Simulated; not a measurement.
All values below come from PBE-D3(BJ)/def2-SVP. Isolated molecules, 0 K electronic values unless said otherwise. One relaxed conformer stands for a flexible species; it need not be the lowest.  In the def2 sets, heavy atoms carry core potentials.

Reference species: [(CF3CH2Sn)12O14(OH)6]2+ (charge +2, multiplicity 1).

vertical electron affinity (Delta-SCF): 6.92 eV
LUMO: -8.23 eV

Changed species: [(CH3Sn)12O14(OH)6]2+ (R = CH3; the reference has R = CF3CH2).

Task: Predict the effect on the vertical electron affinity (Delta-SCF) and LUMO.

Result: the vertical electron affinity (Delta-SCF) decreases by 0.81 eV, to 6.11 eV; the LUMO rises by 0.78 eV, to -7.45 eV.
